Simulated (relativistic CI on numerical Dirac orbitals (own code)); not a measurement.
**Calculated levels, Hf XXIV**

Calculated at this level of theory: Dirac-Coulomb-Breit CI, orbitals from a KLI potential per configuration, model QED, unscaled Slater integrals (own radial code, finite nucleus).

Configuration list (outside the closed core [Ar] 3d10): 4s2 4p6 4d10 4f3, 4s2 4p6 4d10 4f2 5s, 4s2 4p6 4d10 4f 5s2, 4s2 4p6 4d9 4f4, 4s2 4p6 4d10 4f2 5p, 4s2 4p6 4d10 4f 5s 5p, 4s2 4p6 4d10 4f 5p2, 4s2 4p6 4d10 4f2 5d, 4s2 4p6 4d10 4f 5s 5d, 4s2 4p5 4d10 4f4, 4s2 4p6 4d10 4f 5p 5d, 4s2 4p6 4d9 4f2 5s2, 4s2 4p6 4d9 4f3 5s, 4s2 4p6 4d10 4f2 5f, 4s2 4p6 4d9 4f2 5s 5p, 4s2 4p6 4d10 4f 5d2, 4s 4p6 4d10 4f4, 4s2 4p6 4d10 4f2 6s, 4s2 4p6 4d9 4f3 5p, 4s2 4p6 4d10 4f2 6p, 4s2 4p6 4d10 4f2 5g, 4s2 4p6 4d10 4f2 6d, 4s2 4p5 4d10 4f2 5s2, 4s2 4p6 4d10 4f2 6f, 4s2 4p6 4d8 4f3 5s2, 4s2 4p6 4d10 4f2 7s, 4s2 4p6 4d10 4f2 7p, 4s2 4p5 4d10 4f2 5s 5p, 4s 4p6 4d10 4f2 5s2. Levels of other configurations are missing.

The lowest level is 4s2 4p6 4d10 4f3 4I°_9/2, with 86 % of that term; Hund's rules for 4s2 4p6 4d10 4f3 give 4I° with J = 9/2, in agreement.

| No. | Configuration | Term | J | E (cm⁻¹) | % | Landé g | jj configuration (%) |
| --- | --- | --- | --- | --- | --- | --- | --- |
| 1 | 4s2 4p6 4d10 4f3 | 4I° | 9/2 | 0 | 86 | 0.751 | 4f5/2^3 (79) |
| 2 | 4s2 4p6 4d10 4f3 | 4I° | 11/2 | 15553 | 96 | 0.968 | 4f5/2^2 4f7/2 (93) |
| 3 | 4s2 4p6 4d10 4f3 | 4I° | 13/2 | 29476 | 95 | 1.098 | 4f5/2 4f7/2^2 (68) |
| 4 | 4s2 4p6 4d10 4f3 | 4F° | 3/2 | 34647 | 71 | 0.564 | 4f5/2^3 (72) |
| 5 | 4s2 4p6 4d10 4f3 | 2H° | 9/2 | 40249 | 43 | 1.008 | 4f5/2^2 4f7/2 (75) |
| 6 | 4s2 4p6 4d10 4f3 | 4I° | 15/2 | 41985 | 88 | 1.180 | 4f5/2 4f7/2^2 (50) |
| 7 | 4s2 4p6 4d10 4f3 | 4F° | 5/2 | 44972 | 86 | 1.023 | 4f5/2^2 4f7/2 (69) |
| 8 | 4s2 4p6 4d10 4f3 | 4F° | 7/2 | 49757 | 58 | 1.094 | 4f5/2^2 4f7/2 (86) |
| 9 | 4s2 4p6 4d10 4f3 | 4S° | 3/2 | 49802 | 70 | 1.702 | 4f5/2^2 4f7/2 (81) |
| 10 | 4s2 4p6 4d10 4f3 | 4G° | 5/2 | 54084 | 89 | 0.612 | 4f5/2^2 4f7/2 (44) |
| 11 | 4s2 4p6 4d10 4f3 | 4G° | 7/2 | 60413 | 60 | 1.033 | 4f5/2^2 4f7/2 (75) |
| 12 | 4s2 4p6 4d10 4f3 | 4F° | 9/2 | 61145 | 64 | 1.189 | 4f5/2 4f7/2^2 (86) |
| 13 | 4s2 4p6 4d10 4f3 | 2H° | 11/2 | 63441 | 78 | 1.109 | 4f5/2 4f7/2^2 (73) |
| 14 | 4s2 4p6 4d10 4f3 | 2K° | 13/2 | 64945 | 92 | 0.944 | 4f5/2^2 4f7/2 (60) |
| 15 | 4s2 4p6 4d10 4f3 | 2G° | 7/2 | 71510 | 48 | 0.982 | 4f5/2 4f7/2^2 (80) |
| 16 | 4s2 4p6 4d10 4f3 | 2D° | 3/2 | 72864 | 35 | 1.138 | 4f5/2 4f7/2^2 (66) |
| 17 | 4s2 4p6 4d10 4f3 | 4G° | 9/2 | 74517 | 87 | 1.141 | 4f5/2 4f7/2^2 (75) |
| 18 | 4s2 4p6 4d10 4f3 | 2K° | 15/2 | 76310 | 59 | 1.040 | 4f5/2^2 4f7/2 (65) |
| 19 | 4s2 4p6 4d10 4f3 | 2P° | 1/2 | 77591 | 71 | 0.469 | 4f5/2^2 4f7/2 (82) |
| 20 | 4s2 4p6 4d10 4f3 | 2D° | 5/2 | 83750 | 73 | 1.193 | 4f5/2^2 4f7/2 (43) |
| 21 | 4s2 4p6 4d10 4f3 | 4G° | 11/2 | 84116 | 52 | 1.169 | 4f5/2^2 4f7/2 (44) |
| 22 | 4s2 4p6 4d10 4f3 | 2G° | 9/2 | 88984 | 56 | 1.127 | 4f7/2^3 (77) |
| 23 | 4s2 4p6 4d10 4f3 | 2D° | 5/2 | 89823 | 48 | 1.245 | 4f5/2 4f7/2^2 (49) |
| 24 | 4s2 4p6 4d10 4f3 | 4D° | 3/2 | 89953 | 54 | 1.077 | 4f5/2^2 4f7/2 (72) |
| 25 | 4s2 4p6 4d10 4f3 | 2I° | 11/2 | 93614 | 66 | 1.022 | 4f5/2 4f7/2^2 (56) |
| 26 | 4s2 4p6 4d10 4f3 | 4D° | 1/2 | 99523 | 71 | 0.189 | 4f5/2 4f7/2^2 (82) |
| 27 | 4s2 4p6 4d10 4f3 | 2D° | 3/2 | 102139 | 45 | 1.070 | 4f5/2 4f7/2^2 (46) |
| 28 | 4s2 4p6 4d10 4f3 | 2L° | 15/2 | 102334 | 69 | 0.980 | 4f5/2 4f7/2^2 (50) |
| 29 | 4s2 4p6 4d10 4f3 | 2I° | 13/2 | 103901 | 96 | 1.069 | 4f5/2 4f7/2^2 (93) |
| 30 | 4s2 4p6 4d10 4f3 | 4D° | 7/2 | 106549 | 94 | 1.408 | 4f5/2 4f7/2^2 (69) |
| 31 | 4s2 4p6 4d10 4f3 | 2L° | 17/2 | 107099 | 100 | 1.056 | 4f5/2 4f7/2^2 (100) |
| 32 | 4s2 4p6 4d10 4f3 | 2H° | 9/2 | 108251 | 86 | 0.939 | 4f5/2 4f7/2^2 (45) |
| 33 | 4s2 4p6 4d10 4f3 | 2F° | 5/2 | 118190 | 47 | 1.069 | 4f5/2 4f7/2^2 (83) |
| 34 | 4s2 4p6 4d10 4f3 | 2D° | 3/2 | 119089 | 62 | 0.968 | 4f7/2^3 (51) |
| 35 | 4s2 4p6 4d10 4f3 | 2H° | 11/2 | 122233 | 69 | 1.063 | 4f7/2^3 (60) |
| 36 | 4s2 4p6 4d10 4f3 | 2D° | 5/2 | 137563 | 53 | 1.070 | 4f7/2^3 (75) |
| 37 | 4s2 4p6 4d10 4f3 | 2F° | 7/2 | 138003 | 90 | 1.143 | 4f5/2 4f7/2^2 (48) |
| 38 | 4s2 4p6 4d10 4f3 | 2G° | 9/2 | 151253 | 95 | 1.100 | 4f5/2 4f7/2^2 (72) |
| 39 | 4s2 4p6 4d10 4f3 | 2G° | 7/2 | 155493 | 92 | 0.906 | 4f5/2 4f7/2^2 (48) |
| 40 | 4s2 4p6 4d10 4f3 | 2F° | 7/2 | 210456 | 94 | 1.132 | 4f5/2^2 4f7/2 (40) |
| 41 | 4s2 4p6 4d10 4f3 | 2F° | 5/2 | 216396 | 99 | 0.856 | 4f5/2 4f7/2^2 (86) |
| 42 | 4s2 4p6 4d10 4f2 5s | 4H | 7/2 | 699541 | 91 | 0.683 | 4f5/2^2 5s (94) |
| 43 | 4s2 4p6 4d10 4f2 5s | 4H | 9/2 | 704812 | 64 | 0.969 | 4f5/2^2 5s (88) |
| 44 | 4s2 4p6 4d10 4f2 5s | 4F | 3/2 | 718159 | 91 | 0.432 | 4f5/2^2 5s (80) |
| 45 | 4s2 4p6 4d10 4f2 5s | 4H | 11/2 | 721523 | 89 | 1.126 | 4f5/2 4f7/2 5s (95) |
| 46 | 4s2 4p6 4d10 4f2 5s | 4F | 5/2 | 722397 | 74 | 1.014 | 4f5/2^2 5s (72) |
| 47 | 4s2 4p6 4d10 4f2 5s | 2H | 9/2 | 726032 | 54 | 0.955 | 4f5/2 4f7/2 5s (89) |
| 48 | 4s2 4p6 4d10 4f2 5s | 4F | 7/2 | 732998 | 85 | 1.181 | 4f5/2 4f7/2 5s (98) |
| 49 | 4s2 4p6 4d10 4f2 5s | 4F | 9/2 | 734960 | 49 | 1.183 | 4f5/2 4f7/2 5s (97) |
| 50 | 4s2 4p6 4d10 4f2 5s | 4H | 13/2 | 737067 | 96 | 1.224 | 4f7/2^2 5s (71) |
| 51 | 4s2 4p6 4d10 4f2 5s | 2G | 7/2 | 740030 | 51 | 0.992 | 4f5/2 4f7/2 5s (92) |
| 52 | 4s2 4p6 4d10 4f2 5s | 2F | 5/2 | 740823 | 73 | 0.906 | 4f5/2 4f7/2 5s (86) |
| 53 | 4s2 4p6 4d10 4f2 5s | 2H | 11/2 | 747888 | 86 | 1.084 | 4f7/2^2 5s (63) |
| 54 | 4s2 4p6 4d10 4f2 5s | 2G | 9/2 | 758142 | 49 | 1.206 | 4f7/2^2 5s (98) |
| 55 | 4s2 4p6 4d10 4f2 5s | 2F | 7/2 | 764549 | 63 | 1.070 | 4f7/2^2 5s (95) |
| 56 | 4s2 4p6 4d10 4f2 5s | 2D | 5/2 | 769394 | 54 | 1.309 | 4f5/2 4f7/2 5s (77) |
| 57 | 4s2 4p6 4d10 4f2 5s | 2D | 3/2 | 771125 | 67 | 0.958 | 4f5/2 4f7/2 5s (65) |
| 58 | 4s2 4p6 4d10 4f2 5s | 4P | 1/2 | 773866 | 89 | 2.530 | 4f5/2^2 5s (68) |
| 59 | 4s2 4p6 4d10 4f2 5s | 4P | 3/2 | 782352 | 83 | 1.627 | 4f5/2 4f7/2 5s (93) |
| 60 | 4s2 4p6 4d10 4f2 5s | 2I | 13/2 | 784115 | 96 | 1.079 | 4f5/2 4f7/2 5s (71) |
| 61 | 4s2 4p6 4d10 4f2 5s | 2I | 11/2 | 784466 | 95 | 0.929 | 4f5/2 4f7/2 5s (67) |
| 62 | 4s2 4p6 4d10 4f2 5s | 2P | 1/2 | 791436 | 92 | 0.810 | 4f5/2 4f7/2 5s (86) |
| 63 | 4s2 4p6 4d10 4f2 5s | 4P | 5/2 | 796517 | 64 | 1.448 | 4f7/2^2 5s (90) |
| 64 | 4s2 4p6 4d10 4f2 5s | 2P | 3/2 | 804985 | 77 | 1.239 | 4f7/2^2 5s (75) |
| 65 | 4s2 4p6 4d10 4f2 5s | 2S | 1/2 | 872049 | 94 | 1.992 | 4f7/2^2 5s (79) |
| 66 | 4s2 4p6 4d10 4f2 5p | 4I° | 9/2 | 1021501 | 59 | 0.811 | 4f5/2^2 5p1/2 (97) |
| 67 | 4s2 4p6 4d10 4f2 5p | 4H° | 7/2 | 1029219 | 44 | 0.815 | 4f5/2^2 5p1/2 (93) |
| 68 | 4s2 4p6 4d10 4f2 5p | 4G° | 5/2 | 1041981 | 67 | 0.679 | 4f5/2^2 5p1/2 (84) |
| 69 | 4s2 4p6 4d10 4f2 5p | 2D° | 3/2 | 1045473 | 45 | 0.714 | 4f5/2^2 5p1/2 (80) |
| 70 | 4s2 4p6 4d10 4f2 5p | 4H° | 9/2 | 1046038 | 38 | 1.047 | 4f5/2 4f7/2 5p1/2 (99) |

Energies count from the lowest computed level; ° marks odd parity. Filled j subshells are mostly left out of the jj labels.

The mean weight of the leading LS term, summed over parents, in these 70 levels is 72 %, and that of the leading jj configuration (from the same eigenvectors) 74 %.

At this charge transitions that keep the count of f electrons are usually good to a few per cent. Terms inside the open d or f shell come out 10 to 20 % too wide with unscaled integrals. Levels that differ in their count of f electrons can be misplaced by several ten thousand cm⁻¹, since the correlation energy of f electrons is missing or only estimated; rates across such gaps can be off by orders of magnitude.

Landé's interval rule says that E(J) − E(J−1) = AJ with one A. For the ground term the intervals give A = 2827.9, 2141.9, 1667.9 cm⁻¹ for J = 11/2, 13/2, 15/2; the multiplet is regular.

LS names give the leading component of a level, which can be under half, so a name can repeat, a term be missing and a line seem to break the LS rules.

Time and hardware: the run behind this needed 12 s of wall time on one thread (processor not recorded).
